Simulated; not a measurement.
Reactions of CHCl2F (`FC(Cl)Cl`).

Calculated with an electronic-structure code (gas phase, PBE0-D4/def2-TZVP geometries, no zero-point term in ΔE). CBS: MP2 limit from def2 TZ/QZ plus the TZ coupled-cluster correction, frozen cores. This one scheme is used for every species, atoms too. No spin–orbit coupling; open shells (•) take unrestricted orbitals. Spin–orbit coupling would lower the free atoms: a little for F. Each species was taken in one conformer, which may not be the lowest.

| reaction | CCSD/CBS(def2) (kJ/mol) |
| --- | --- |
| `FC(Cl)Cl` + `C[SiH3]` → `[SiH3]CC(Cl)Cl` + H–F | -48 |
| `FC(Cl)Cl` + `BO` → `BOC(F)Cl` + HCl | -17 |
| `FC(Cl)Cl` + H₂O → `OC(F)Cl` + HCl | -32 |
| `FC(Cl)Cl` + H₂ → `ClCCl` + H–F | -107 |
| `FC(Cl)Cl` + F• → `F[C](Cl)Cl`• + H–F | -150 |

Give the CCSD(T)/CBS values in the same order. (Estimate.)

The program gave: -51, -15, -30, -102, -156 kJ/mol.

Largest T1 diagnostic: 0.015, for `F[C](Cl)Cl`•.

Wall times of runs on species here: PBE0-D4/def2-TZVP vibrational analysis (11 runs), 0.15 s to 2.7 min each. They ran on 2 to 4 threads of various Arm Neoverse processors (where recorded). Some shared hosts; development build.
